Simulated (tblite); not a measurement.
Record of a relaxation.

Compound: C3H10OSSi2.
Atom-mapped SMILES: `[CH3:1][O:2][CH2:3][Si@H:4]1[CH2:5][S:6][SiH2:7]1` (hydrogens: H8, H9, H10 on C1; H11, H12 on C3; H13 on Si4; H14, H15 on C5; H16, H17 on Si7)

Computed with GFN2-xTB (tblite), gas phase: L-BFGS steps from a force-field or distance-geometry start until the largest atomic force falls under 0.01 eV/Å. 11 of its 181 geometries are shown.

Step 0: E = -604.9483 eV, largest atomic force 2.358 eV/Å
```
atom  x, y, z in Å  |  force x, y, z in eV/Å
C1     -3.009    0.271    0.127   -1.970   0.492  -0.159
O2     -1.759    0.048    0.619    0.571   0.187   0.820
C3     -0.834    0.157   -0.419   -1.025  -0.961  -1.130
Si4     0.827   -0.151    0.309   -1.644   0.598   1.581
C5      1.802   -1.565   -0.368   -0.422  -0.953  -0.060
S6      3.339   -0.707    0.073    1.878  -0.787  -0.133
Si7     2.458    1.192   -0.361    0.244   1.316  -0.093
H8     -3.257   -0.461   -0.659   -0.031   0.083  -0.097
H9     -3.805    0.181    0.906    0.812   0.085  -0.276
H10    -3.066    1.296   -0.313   -0.175  -0.422   0.108
H11    -1.081   -0.691   -1.129    0.170   0.854   0.005
H12    -0.933    1.121   -0.960   -0.056  -0.395   0.186
H13     0.745   -0.253    1.792   -0.056  -0.136  -0.421
H14     1.743   -1.741   -1.452    0.189  -0.147   0.515
H15     1.599   -2.480    0.218    0.722   0.239  -0.551
H16     2.760    2.258    0.597    0.408  -0.159  -0.318
H17     2.463    1.538   -1.781    0.387   0.106   0.022
```

Step 18: E = -605.8262 eV, largest atomic force 0.149 eV/Å
```
atom  x, y, z in Å  |  force x, y, z in eV/Å
C1     -3.219    0.295    0.114    0.133  -0.014   0.010
O2     -1.904    0.068    0.561    0.032  -0.055  -0.008
C3     -0.941    0.094   -0.471    0.019   0.015   0.015
Si4     0.754   -0.135    0.383    0.033   0.092  -0.032
C5      1.908   -1.528   -0.286   -0.013  -0.008   0.002
S6      3.556   -0.704   -0.203    0.084  -0.059  -0.048
Si7     2.547    1.208   -0.292   -0.105  -0.034   0.010
H8     -3.516   -0.441   -0.646    0.030   0.026   0.036
H9     -3.866    0.199    0.986    0.026   0.037  -0.043
H10    -3.307    1.302   -0.313   -0.072  -0.012  -0.006
H11    -1.151   -0.685   -1.212   -0.054  -0.050  -0.050
H12    -0.973    1.058   -0.996   -0.091   0.016  -0.042
H13     0.513   -0.329    1.813   -0.010  -0.004   0.056
H14     1.715   -1.774   -1.328    0.054  -0.033  -0.067
H15     1.986   -2.461    0.261   -0.084  -0.013   0.122
H16     3.220    2.210    0.515    0.092  -0.006   0.102
H17     2.672    1.634   -1.687   -0.073   0.103  -0.056
```

Step 36: E = -605.8734 eV, largest atomic force 0.097 eV/Å
```
atom  x, y, z in Å  |  force x, y, z in eV/Å
C1     -3.191    0.285    0.129   -0.016   0.003  -0.026
O2     -1.864    0.069    0.530   -0.032   0.009   0.001
C3     -0.946    0.080   -0.544   -0.004   0.010   0.036
Si4     0.750   -0.094    0.330    0.016   0.055  -0.012
C5      1.886   -1.530   -0.273    0.047  -0.007  -0.013
S6      3.535   -0.708   -0.361    0.022   0.035  -0.088
Si7     2.580    1.235   -0.263   -0.069  -0.054  -0.004
H8     -3.513   -0.465   -0.603    0.005  -0.050  -0.014
H9     -3.816    0.212    1.016    0.037   0.003   0.032
H10    -3.309    1.278   -0.321   -0.001   0.042  -0.008
H11    -1.179   -0.728   -1.250    0.049  -0.023   0.016
H12    -1.037    1.024   -1.100    0.038   0.007  -0.002
H13     0.471   -0.286    1.755   -0.029   0.016   0.051
H14     1.661   -1.916   -1.265    0.000  -0.008  -0.038
H15     1.988   -2.377    0.397   -0.050  -0.017   0.039
H16     3.394    2.071    0.612   -0.050  -0.017   0.021
H17     2.583    1.862   -1.591    0.036  -0.004   0.008
```

Step 54: E = -605.8891 eV, largest atomic force 0.040 eV/Å
```
atom  x, y, z in Å  |  force x, y, z in eV/Å
C1     -3.183    0.284    0.121    0.013  -0.006   0.001
O2     -1.848    0.105    0.515    0.016   0.027   0.024
C3     -0.927    0.078   -0.555   -0.004  -0.008   0.009
Si4     0.756   -0.078    0.340   -0.008   0.018  -0.008
C5      1.869   -1.530   -0.274    0.024   0.006  -0.002
S6      3.495   -0.705   -0.571   -0.025   0.007  -0.018
Si7     2.578    1.235   -0.276   -0.024   0.007   0.012
H8     -3.501   -0.504   -0.571   -0.012   0.002  -0.015
H9     -3.783    0.235    1.028   -0.009   0.008  -0.012
H10    -3.326    1.260   -0.361    0.001  -0.016  -0.021
H11    -1.144   -0.763   -1.227   -0.015  -0.006   0.004
H12    -1.010    0.997   -1.153   -0.001  -0.004   0.021
H13     0.445   -0.241    1.763    0.018  -0.008   0.009
H14     1.560   -1.989   -1.211    0.012  -0.015  -0.010
H15     2.037   -2.323    0.448   -0.013  -0.018   0.004
H16     3.356    1.967    0.718    0.013   0.007  -0.014
H17     2.620    1.983   -1.535    0.013   0.000   0.017
```

Step 72: E = -605.8931 eV, largest atomic force 0.049 eV/Å
```
atom  x, y, z in Å  |  force x, y, z in eV/Å
C1     -3.190    0.290    0.105    0.016   0.004  -0.010
O2     -1.861    0.151    0.536    0.007  -0.012   0.009
C3     -0.931    0.076   -0.524   -0.021   0.008  -0.002
Si4     0.765   -0.083    0.350   -0.048   0.008   0.008
C5      1.867   -1.532   -0.290    0.042   0.018   0.004
S6      3.473   -0.693   -0.661   -0.044  -0.008  -0.003
Si7     2.575    1.241   -0.270    0.004   0.000  -0.009
H8     -3.481   -0.538   -0.552   -0.006  -0.007   0.008
H9     -3.817    0.285    0.996    0.033   0.004  -0.011
H10    -3.332    1.234   -0.437   -0.004   0.002  -0.008
H11    -1.161   -0.781   -1.173   -0.001   0.003   0.013
H12    -1.001    0.978   -1.147    0.012  -0.004  -0.015
H13     0.484   -0.260    1.778   -0.004  -0.007   0.015
H14     1.535   -2.024   -1.202    0.006   0.018  -0.007
H15     2.070   -2.303    0.448    0.003  -0.025  -0.001
H16     3.378    1.929    0.736    0.014   0.005   0.010
H17     2.620    2.042   -1.494   -0.011  -0.007  -0.002
```

Step 90: E = -605.8979 eV, largest atomic force 0.051 eV/Å
```
atom  x, y, z in Å  |  force x, y, z in eV/Å
C1     -3.178    0.310    0.077   -0.008   0.008   0.005
O2     -1.855    0.240    0.541   -0.006   0.007   0.003
C3     -0.910    0.061   -0.493   -0.021   0.004  -0.003
Si4     0.769   -0.099    0.410    0.005   0.011  -0.005
C5      1.856   -1.522   -0.310    0.029  -0.019  -0.015
S6      3.429   -0.662   -0.756    0.008  -0.019   0.002
Si7     2.555    1.248   -0.231    0.020   0.042   0.022
H8     -3.451   -0.602   -0.469   -0.010   0.021   0.005
H9     -3.816    0.415    0.952    0.011  -0.005   0.002
H10    -3.322    1.174   -0.585    0.015  -0.017  -0.005
H11    -1.157   -0.834   -1.081   -0.003  -0.003   0.009
H12    -0.941    0.916   -1.183   -0.003  -0.007  -0.013
H13     0.491   -0.321    1.831   -0.013  -0.014   0.014
H14     1.475   -1.991   -1.215    0.000  -0.009  -0.011
H15     2.107   -2.312    0.392   -0.001   0.000   0.005
H16     3.432    1.893    0.744   -0.025  -0.004  -0.011
H17     2.510    2.097   -1.423    0.002   0.004  -0.004
```

Step 108: E = -605.9080 eV, largest atomic force 0.236 eV/Å
```
atom  x, y, z in Å  |  force x, y, z in eV/Å
C1     -3.159    0.424    0.105   -0.067  -0.012  -0.046
O2     -1.815    0.350    0.506    0.050  -0.055  -0.122
C3     -0.930   -0.048   -0.528   -0.074   0.019   0.035
Si4     0.753   -0.183    0.373   -0.022   0.018   0.007
C5      1.925   -1.525   -0.365    0.020   0.016  -0.003
S6      3.485   -0.585   -0.665    0.033  -0.041  -0.007
Si7     2.487    1.274   -0.182   -0.020   0.047   0.081
H8     -3.512   -0.550   -0.274    0.047   0.162   0.042
H9     -3.743    0.699    0.990    0.135  -0.013  -0.193
H10    -3.289    1.182   -0.685   -0.038  -0.119   0.138
H11    -1.252   -1.008   -0.964   -0.002   0.123   0.067
H12    -0.929    0.696   -1.342   -0.040  -0.118   0.119
H13     0.473   -0.521    1.776   -0.006   0.049  -0.037
H14     1.616   -1.953   -1.315   -0.007  -0.018  -0.052
H15     2.158   -2.346    0.308    0.032   0.001  -0.001
H16     3.263    1.982    0.836   -0.022  -0.047  -0.030
H17     2.461    2.123   -1.376   -0.019  -0.011   0.001
```

Step 126: E = -605.9382 eV, largest atomic force 0.048 eV/Å
```
atom  x, y, z in Å  |  force x, y, z in eV/Å
C1     -3.072    0.623    0.075   -0.003   0.022  -0.007
O2     -1.701    0.571    0.372   -0.001  -0.011  -0.010
C3     -0.969   -0.261   -0.506    0.007  -0.002   0.011
Si4     0.737   -0.342    0.341   -0.004   0.010   0.006
C5      2.027   -1.510   -0.498    0.001   0.016  -0.002
S6      3.500   -0.412   -0.686   -0.004  -0.010   0.008
Si7     2.332    1.299   -0.043   -0.003   0.012  -0.008
H8     -3.521   -0.377    0.137   -0.028   0.008  -0.023
H9     -3.536    1.275    0.812    0.021   0.005   0.003
H10    -3.244    1.028   -0.931   -0.007  -0.017   0.008
H11    -1.447   -1.247   -0.576    0.008  -0.029   0.008
H12    -0.960    0.164   -1.518    0.016   0.002   0.004
H13     0.476   -0.758    1.727    0.029  -0.038  -0.001
H14     1.769   -1.875   -1.490   -0.028   0.006  -0.006
H15     2.333   -2.366    0.097   -0.011   0.008   0.019
H16     3.043    1.964    1.045   -0.001  -0.003  -0.013
H17     2.224    2.239   -1.161    0.009   0.022   0.002
```

Step 144: E = -605.9442 eV, largest atomic force 0.016 eV/Å
```
atom  x, y, z in Å  |  force x, y, z in eV/Å
C1     -3.046    0.683    0.020    0.007   0.000  -0.003
O2     -1.678    0.616    0.329    0.001  -0.004   0.009
C3     -0.974   -0.343   -0.436   -0.007   0.002   0.004
Si4     0.747   -0.382    0.381    0.000   0.000  -0.003
C5      2.029   -1.485   -0.550    0.002   0.005   0.002
S6      3.466   -0.344   -0.758   -0.002   0.004   0.001
Si7     2.286    1.315   -0.003   -0.001  -0.003   0.007
H8     -3.545   -0.271    0.234   -0.004  -0.002  -0.003
H9     -3.473    1.464    0.646   -0.001   0.003   0.003
H10    -3.205    0.932   -1.036    0.010   0.012  -0.005
H11    -1.478   -1.317   -0.377    0.008  -0.007  -0.006
H12    -0.959   -0.051   -1.495   -0.007  -0.005   0.003
H13     0.564   -0.881    1.753    0.000   0.004   0.002
H14     1.734   -1.821   -1.541   -0.006  -0.005  -0.004
H15     2.378   -2.351    0.005    0.007  -0.007   0.002
H16     3.021    1.940    1.094   -0.004  -0.002  -0.009
H17     2.127    2.307   -1.067   -0.002   0.006  -0.001
```

Step 162: E = -605.9458 eV, largest atomic force 0.015 eV/Å
```
atom  x, y, z in Å  |  force x, y, z in eV/Å
C1     -3.047    0.682    0.013    0.005   0.002  -0.007
O2     -1.697    0.563    0.383    0.003   0.003  -0.001
C3     -0.975   -0.355   -0.412   -0.007   0.008  -0.003
Si4     0.751   -0.379    0.394   -0.002   0.000   0.001
C5      2.025   -1.487   -0.541   -0.003   0.006   0.003
S6      3.456   -0.345   -0.780   -0.003  -0.001   0.000
Si7     2.284    1.317   -0.022    0.003  -0.001   0.012
H8     -3.579   -0.269    0.147    0.011   0.007  -0.008
H9     -3.486    1.439    0.659   -0.006  -0.002   0.009
H10    -3.143    0.994   -1.035   -0.004   0.002   0.005
H11    -1.461   -1.341   -0.390    0.007  -0.003   0.002
H12    -0.965   -0.025   -1.460   -0.003  -0.007  -0.003
H13     0.581   -0.854    1.775    0.002  -0.008   0.003
H14     1.718   -1.833   -1.526   -0.002  -0.009  -0.001
H15     2.383   -2.348    0.017    0.008   0.000  -0.002
H16     3.031    1.946    1.064   -0.003   0.001  -0.005
H17     2.117    2.308   -1.087   -0.006   0.000  -0.004
```

Step 180: E = -605.9470 eV, largest atomic force 0.007 eV/Å
```
atom  x, y, z in Å  |  force x, y, z in eV/Å
C1     -3.033    0.703   -0.001    0.000  -0.001  -0.003
O2     -1.691    0.560    0.388   -0.003  -0.003   0.000
C3     -0.975   -0.374   -0.395    0.000  -0.001  -0.002
Si4     0.753   -0.395    0.409    0.001  -0.002   0.000
C5      2.030   -1.490   -0.539    0.002  -0.004  -0.001
S6      3.439   -0.328   -0.808    0.001   0.004  -0.001
Si7     2.261    1.318   -0.023   -0.002   0.004   0.003
H8     -3.570   -0.251    0.074    0.003   0.002   0.001
H9     -3.482    1.428    0.675    0.003   0.004   0.002
H10    -3.108    1.068   -1.033    0.003  -0.004   0.002
H11    -1.466   -1.357   -0.356    0.000   0.003  -0.002
H12    -0.964   -0.061   -1.448    0.000   0.003   0.003
H13     0.594   -0.882    1.788   -0.002  -0.002   0.002
H14     1.713   -1.850   -1.515   -0.002  -0.003  -0.001
H15     2.412   -2.339    0.020    0.000  -0.004   0.003
H16     3.022    1.958    1.047   -0.002   0.000   0.000
H17     2.057    2.305   -1.084   -0.002   0.004  -0.005
```

**Question.** Summarise the path.

**Answer.** The energy falls by 23.03 kcal/mol from step 0 to step 180; nine tenths of that is first reached at step 24. It rises by more than 0.2 meV at step 125. The largest force goes from 2.358 to 0.007 eV/Å. Among the bonds Si4–Si7 changes most, from 2.217 to 2.323 Å; the atoms move by 0.790 Å rms after alignment.

**Question.** Follow the three bonds and two angles with the largest change from start to end.

**Answer.** 
```json
{"step": "0", "E above end (kcal/mol)": "23.03", "largest force (eV/Å)": "2.358", "Si4–Si7 (Å)": "2.217", "Si4–C5 (Å)": "1.846", "C3–Si4 (Å)": "1.839", "Si4–C5–S6 (°)": "89.8", "H16–Si7–H17 (°)": "117.6"}
{"step": "8", "E above end (kcal/mol)": "6.08", "largest force (eV/Å)": "0.500", "Si4–Si7 (Å)": "2.307", "Si4–C5 (Å)": "1.920", "C3–Si4 (Å)": "1.904", "Si4–C5–S6 (°)": "99.9", "H16–Si7–H17 (°)": "108.4"}
{"step": "16", "E above end (kcal/mol)": "2.99", "largest force (eV/Å)": "0.176", "Si4–Si7 (Å)": "2.327", "Si4–C5 (Å)": "1.926", "C3–Si4 (Å)": "1.909", "Si4–C5–S6 (°)": "101.5", "H16–Si7–H17 (°)": "106.1"}
{"step": "23", "E above end (kcal/mol)": "2.33", "largest force (eV/Å)": "0.143", "Si4–Si7 (Å)": "2.331", "Si4–C5 (Å)": "1.937", "C3–Si4 (Å)": "1.913", "Si4–C5–S6 (°)": "101.1", "H16–Si7–H17 (°)": "108.6"}
{"step": "31", "E above end (kcal/mol)": "1.89", "largest force (eV/Å)": "0.103", "Si4–Si7 (Å)": "2.325", "Si4–C5 (Å)": "1.934", "C3–Si4 (Å)": "1.915", "Si4–C5–S6 (°)": "102.2", "H16–Si7–H17 (°)": "107.4"}
{"step": "39", "E above end (kcal/mol)": "1.60", "largest force (eV/Å)": "0.131", "Si4–Si7 (Å)": "2.333", "Si4–C5 (Å)": "1.930", "C3–Si4 (Å)": "1.915", "Si4–C5–S6 (°)": "101.6", "H16–Si7–H17 (°)": "107.1"}
{"step": "47", "E above end (kcal/mol)": "1.40", "largest force (eV/Å)": "0.064", "Si4–Si7 (Å)": "2.328", "Si4–C5 (Å)": "1.929", "C3–Si4 (Å)": "1.913", "Si4–C5–S6 (°)": "102.5", "H16–Si7–H17 (°)": "107.0"}
{"step": "55", "E above end (kcal/mol)": "1.33", "largest force (eV/Å)": "0.043", "Si4–Si7 (Å)": "2.328", "Si4–C5 (Å)": "1.929", "C3–Si4 (Å)": "1.913", "Si4–C5–S6 (°)": "102.8", "H16–Si7–H17 (°)": "108.4"}
{"step": "63", "E above end (kcal/mol)": "1.27", "largest force (eV/Å)": "0.040", "Si4–Si7 (Å)": "2.329", "Si4–C5 (Å)": "1.930", "C3–Si4 (Å)": "1.913", "Si4–C5–S6 (°)": "102.8", "H16–Si7–H17 (°)": "107.8"}
{"step": "70", "E above end (kcal/mol)": "1.25", "largest force (eV/Å)": "0.029", "Si4–Si7 (Å)": "2.328", "Si4–C5 (Å)": "1.931", "C3–Si4 (Å)": "1.913", "Si4–C5–S6 (°)": "103.0", "H16–Si7–H17 (°)": "107.4"}
{"step": "78", "E above end (kcal/mol)": "1.21", "largest force (eV/Å)": "0.053", "Si4–Si7 (Å)": "2.329", "Si4–C5 (Å)": "1.933", "C3–Si4 (Å)": "1.914", "Si4–C5–S6 (°)": "102.9", "H16–Si7–H17 (°)": "107.5"}
{"step": "86", "E above end (kcal/mol)": "1.15", "largest force (eV/Å)": "0.033", "Si4–Si7 (Å)": "2.328", "Si4–C5 (Å)": "1.932", "C3–Si4 (Å)": "1.914", "Si4–C5–S6 (°)": "103.1", "H16–Si7–H17 (°)": "108.1"}
{"step": "94", "E above end (kcal/mol)": "1.12", "largest force (eV/Å)": "0.044", "Si4–Si7 (Å)": "2.329", "Si4–C5 (Å)": "1.932", "C3–Si4 (Å)": "1.914", "Si4–C5–S6 (°)": "103.1", "H16–Si7–H17 (°)": "107.9"}
{"step": "102", "E above end (kcal/mol)": "1.08", "largest force (eV/Å)": "0.073", "Si4–Si7 (Å)": "2.329", "Si4–C5 (Å)": "1.931", "C3–Si4 (Å)": "1.910", "Si4–C5–S6 (°)": "103.0", "H16–Si7–H17 (°)": "107.7"}
{"step": "110", "E above end (kcal/mol)": "0.82", "largest force (eV/Å)": "0.086", "Si4–Si7 (Å)": "2.330", "Si4–C5 (Å)": "1.929", "C3–Si4 (Å)": "1.912", "Si4–C5–S6 (°)": "102.8", "H16–Si7–H17 (°)": "107.4"}
{"step": "117", "E above end (kcal/mol)": "0.37", "largest force (eV/Å)": "0.161", "Si4–Si7 (Å)": "2.326", "Si4–C5 (Å)": "1.931", "C3–Si4 (Å)": "1.907", "Si4–C5–S6 (°)": "102.8", "H16–Si7–H17 (°)": "108.0"}
{"step": "125", "E above end (kcal/mol)": "0.22", "largest force (eV/Å)": "0.122", "Si4–Si7 (Å)": "2.321", "Si4–C5 (Å)": "1.933", "C3–Si4 (Å)": "1.906", "Si4–C5–S6 (°)": "102.6", "H16–Si7–H17 (°)": "108.3"}
{"step": "133", "E above end (kcal/mol)": "0.11", "largest force (eV/Å)": "0.047", "Si4–Si7 (Å)": "2.322", "Si4–C5 (Å)": "1.931", "C3–Si4 (Å)": "1.906", "Si4–C5–S6 (°)": "102.5", "H16–Si7–H17 (°)": "107.5"}
{"step": "141", "E above end (kcal/mol)": "0.07", "largest force (eV/Å)": "0.023", "Si4–Si7 (Å)": "2.323", "Si4–C5 (Å)": "1.929", "C3–Si4 (Å)": "1.906", "Si4–C5–S6 (°)": "102.6", "H16–Si7–H17 (°)": "108.0"}
{"step": "149", "E above end (kcal/mol)": "0.06", "largest force (eV/Å)": "0.029", "Si4–Si7 (Å)": "2.322", "Si4–C5 (Å)": "1.930", "C3–Si4 (Å)": "1.906", "Si4–C5–S6 (°)": "102.5", "H16–Si7–H17 (°)": "108.0"}
{"step": "157", "E above end (kcal/mol)": "0.04", "largest force (eV/Å)": "0.025", "Si4–Si7 (Å)": "2.323", "Si4–C5 (Å)": "1.929", "C3–Si4 (Å)": "1.906", "Si4–C5–S6 (°)": "102.6", "H16–Si7–H17 (°)": "107.9"}
{"step": "164", "E above end (kcal/mol)": "0.02", "largest force (eV/Å)": "0.013", "Si4–Si7 (Å)": "2.324", "Si4–C5 (Å)": "1.930", "C3–Si4 (Å)": "1.906", "Si4–C5–S6 (°)": "102.7", "H16–Si7–H17 (°)": "107.9"}
{"step": "172", "E above end (kcal/mol)": "0.01", "largest force (eV/Å)": "0.028", "Si4–Si7 (Å)": "2.324", "Si4–C5 (Å)": "1.931", "C3–Si4 (Å)": "1.907", "Si4–C5–S6 (°)": "102.7", "H16–Si7–H17 (°)": "108.2"}
{"step": "180", "E above end (kcal/mol)": "0.00", "largest force (eV/Å)": "0.007", "Si4–Si7 (Å)": "2.323", "Si4–C5 (Å)": "1.930", "C3–Si4 (Å)": "1.906", "Si4–C5–S6 (°)": "102.7", "H16–Si7–H17 (°)": "107.9"}
```

The cost below is that of the whole relaxation. On Arm Neoverse V1, one thread, on a shared host, this took 1.6 s.
